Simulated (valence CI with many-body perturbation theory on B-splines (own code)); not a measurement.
Th LX: electric-dipole lines

Level of theory: relativistic CI+MBPT: three valence electrons over a frozen Dirac-Fock core [Ar] 3d10, a basis of 11 s, 11 p, 10 d, 8 f, 5 g, 2 h functions for each j, with the one-electron correlation potential Σ1 (screened to all orders), the two-electron term Σ2, the three-electron term Σ3, Breit, model QED; selected single and double excitations, second order for the rest, scaled by the run's own slope (own B-spline code, finite nucleus).

The last digits are not significant, and no measured levels were compared; by estimate large intervals hold to a few tenths of a per cent, small ones and those within an open d or f shell to about a per cent.

Lines 1 to 50 of 556 in falling wavelength, among levels below 1479.8 eV, chosen from the strongest by gf and those to the six lowest levels. Wavelengths and rates use the calculated energies. Electric multipoles are in the length gauge with retardation, E1 and E2 with the static RPA response of the core. Weak lines are less certain than strong ones. Lines between different terms over intervals too small for the method are left out, as are lines whose strength nearly cancels. Where a level lies close to another of its J and parity, the split of strength between their lines is uncertain.

Levels are named by their leading jj configuration (3d3/2^4 stands for four electrons in 3d with j = 3/2), which in mixed levels can hold well under half, so a name can repeat and another be missing. Letters in brackets count levels of one name in rising energy.

```csv
λ vac (Å),Upper,Lower,A (s⁻¹),S (a.u.) with core polarisation,S without
101.2,(4s 4p1/2 4p3/2) J=3/2 [a],(4s^2 4p3/2) J=3/2,4.78e+09,9.77e-03,1.03e-02
98.04,(4p1/2 4p3/2 4f5/2) J=9/2,(4s 4p3/2 4f5/2) J=7/2 [b],1.91e+10,8.89e-02,9.38e-02
97.67,(4p1/2 4d3/2 4d5/2) J=9/2,(4s 4d3/2 4d5/2) J=7/2 [b],1.74e+10,8.02e-02,8.46e-02
95.64,(4p1/2 4p3/2 4d5/2) J=7/2 [b],(4s 4p3/2 4d5/2) J=5/2 [b],2.43e+10,8.41e-02,8.88e-02
94.79,(4p1/2 4p3/2 4f7/2) J=11/2,(4s 4p3/2 4f7/2) J=9/2 [b],3.18e+10,1.60e-01,1.69e-01
94.27,(4p1/2 4d5/2^2) J=9/2,(4s 4d5/2^2) J=7/2,3.21e+10,1.33e-01,1.40e-01
93.69,(4p1/2 4p3/2 4f7/2) J=9/2 [b],(4s 4p3/2 4f7/2) J=7/2 [b],2.47e+10,1.00e-01,1.06e-01
93.55,(4s 4p1/2 4f5/2) J=7/2,(4s^2 4f5/2) J=5/2,3.47e+10,1.12e-01,1.18e-01
93.18,(4s 4p1/2 4d5/2) J=7/2,(4s^2 4d5/2) J=5/2,3.26e+10,1.04e-01,1.10e-01
92.44,(4s 4p1/2 4p3/2) J=5/2,(4s^2 4p3/2) J=3/2,2.77e+10,6.49e-02,6.85e-02
92.13,(4p1/2 4d3/2 4d5/2) J=9/2,(4s 4d3/2 4d5/2) J=9/2,1.95e+10,7.52e-02,7.94e-02
92.00,(4s 4p1/2 4f7/2) J=9/2,(4s^2 4f7/2) J=7/2,4.18e+10,1.61e-01,1.69e-01
91.46,(4p1/2 4d5/2^2) J=5/2,(4s 4d5/2^2) J=3/2,3.16e+10,7.17e-02,7.56e-02
89.88,(4s 4p1/2 4f7/2) J=7/2 [b],(4s^2 4f7/2) J=7/2,3.43e+10,9.82e-02,1.04e-01
89.52,(4s 4p1/2 4f5/2) J=5/2 [b],(4s^2 4f5/2) J=5/2,3.34e+10,7.11e-02,7.49e-02
89.10,(4s^2 4p3/2) J=3/2,(4s 4p1/2^2) J=1/2,1.46e+08,2.04e-04,2.14e-04
88.71,(4s 4p1/2 4f7/2) J=5/2,(4s^2 4f7/2) J=7/2,3.94e+10,8.15e-02,8.59e-02
88.27,(4p1/2^2 4p3/2) J=3/2,(4s 4p1/2 4p3/2) J=3/2 [b],3.06e+10,4.16e-02,4.39e-02
87.97,(4s 4p1/2 4d5/2) J=5/2 [b],(4s^2 4d5/2) J=5/2,3.18e+10,6.41e-02,6.76e-02
87.74,(4s 4p1/2^2) J=1/2,(4s^2 4p1/2) J=1/2,6.45e+10,4.30e-02,4.53e-02
87.59,(4p1/2 4p3/2 4d5/2) J=5/2 [a],(4s 4p3/2 4d5/2) J=3/2 [a],3.12e+10,6.21e-02,6.56e-02
87.24,(4p1/2 4p3/2 4d3/2) J=7/2,(4s 4p3/2 4d3/2) J=7/2,2.86e+10,7.50e-02,7.92e-02
87.17,(4p1/2^2 4d5/2) J=5/2,(4s 4p1/2 4d5/2) J=3/2,3.57e+10,7.01e-02,7.39e-02
86.71,(4p1/2 4d5/2^2) J=3/2,(4s 4d5/2^2) J=5/2,5.52e+10,7.10e-02,7.49e-02
86.63,(4p1/2 4d5/2^2) J=5/2,(4s 4d5/2^2) J=5/2,3.39e+10,6.53e-02,6.89e-02
85.85,(4p1/2 4p3/2 4f5/2) J=7/2 [a],(4s 4p3/2 4f5/2) J=7/2 [a],2.75e+10,6.88e-02,7.26e-02
85.83,(4p1/2^2 4d5/2) J=5/2,(4s 4p1/2 4d5/2) J=5/2 [b],4.38e+10,8.19e-02,8.64e-02
85.23,(4p1/2^2 4f5/2) J=5/2,(4s 4p1/2 4f5/2) J=3/2,4.55e+10,8.34e-02,8.78e-02
85.00,(4p1/2 4d3/2^2) J=3/2,(4s 4d3/2^2) J=5/2,5.75e+10,6.97e-02,7.35e-02
84.99,(4p1/2 4d5/2^2) J=9/2,(4s 4d5/2^2) J=9/2,3.13e+10,9.48e-02,1.00e-01
84.77,(4p1/2^2 4f5/2) J=5/2,(4s 4p1/2 4f5/2) J=5/2 [b],5.58e+10,1.01e-01,1.06e-01
84.62,(4p1/2^2 4f7/2) J=7/2,(4s 4p1/2 4f7/2) J=5/2,5.92e+10,1.42e-01,1.49e-01
84.54,(4p1/2 4d5/2^2) J=7/2,(4s 4d5/2^2) J=9/2,5.98e+10,1.43e-01,1.50e-01
84.20,(4p1/2 4p3/2 4f7/2) J=5/2 [b],(4s 4p3/2 4f7/2) J=3/2,5.09e+10,9.00e-02,9.48e-02
84.19,(4p1/2 4p3/2 4f5/2) J=9/2,(4s 4p3/2 4f7/2) J=9/2 [a],2.73e+10,8.05e-02,8.49e-02
83.68,(4p1/2 4p3/2 4d5/2) J=3/2 [a],(4s 4p3/2 4d5/2) J=5/2 [a],6.19e+10,7.16e-02,7.55e-02
83.58,(4p1/2^2 4f7/2) J=7/2,(4s 4p1/2 4f7/2) J=7/2 [b],6.27e+10,1.44e-01,1.52e-01
82.86,(4s 4p1/2 4p3/2) J=3/2 [b],(4s^2 4p3/2) J=3/2,4.22e+10,4.75e-02,5.00e-02
82.76,(4p1/2 4p3/2 4f7/2) J=9/2 [b],(4s 4p3/2 4f5/2) J=9/2,2.79e+10,7.81e-02,8.24e-02
82.73,(4p1/2 4p3/2 4d5/2) J=5/2 [a],(4s 4p3/2 4d5/2) J=5/2 [a],3.81e+10,6.38e-02,6.74e-02
82.06,(4p1/2 4p3/2 4f5/2) J=7/2 [b],(4s 4p3/2 4f5/2) J=9/2,5.73e+10,1.25e-01,1.32e-01
81.83,(4p1/2^2 4f7/2) J=7/2,(4s 4p1/2 4f7/2) J=9/2,8.84e+10,1.91e-01,2.02e-01
81.63,(4p1/2 4p3/2 4f7/2) J=7/2 [a],(4s 4p3/2 4f7/2) J=9/2 [a],6.40e+10,1.37e-01,1.45e-01
81.54,(4s 4p1/2 4p3/2) J=1/2,(4s^2 4p3/2) J=3/2,5.05e+10,2.70e-02,2.85e-02
81.45,(4p1/2^2 4f5/2) J=5/2,(4s 4p1/2 4f5/2) J=7/2,9.21e+10,1.47e-01,1.55e-01
81.44,(4p1/2^2 4d3/2) J=3/2,(4s 4p1/2 4d3/2) J=5/2,1.00e+11,1.07e-01,1.13e-01
81.42,(4p1/2 4p3/2 4f7/2) J=9/2 [a],(4s 4p3/2 4f7/2) J=11/2,6.73e+10,1.79e-01,1.89e-01
81.38,(4p1/2^2 4d5/2) J=5/2,(4s 4p1/2 4d5/2) J=7/2,9.09e+10,1.45e-01,1.53e-01
81.37,(4p1/2 4p3/2 4f7/2) J=5/2 [a],(4s 4p3/2 4f7/2) J=7/2 [a],4.41e+10,7.04e-02,7.42e-02
81.34,(4p1/2 4d3/2 4d5/2) J=7/2 [b],(4s 4d3/2 4d5/2) J=9/2,6.22e+10,1.32e-01,1.39e-01
```

Timing: the run behind this needed 1.9 min on one thread of AMD EPYC 7R43 (Zen 3). The host was shared, so the time is rough.
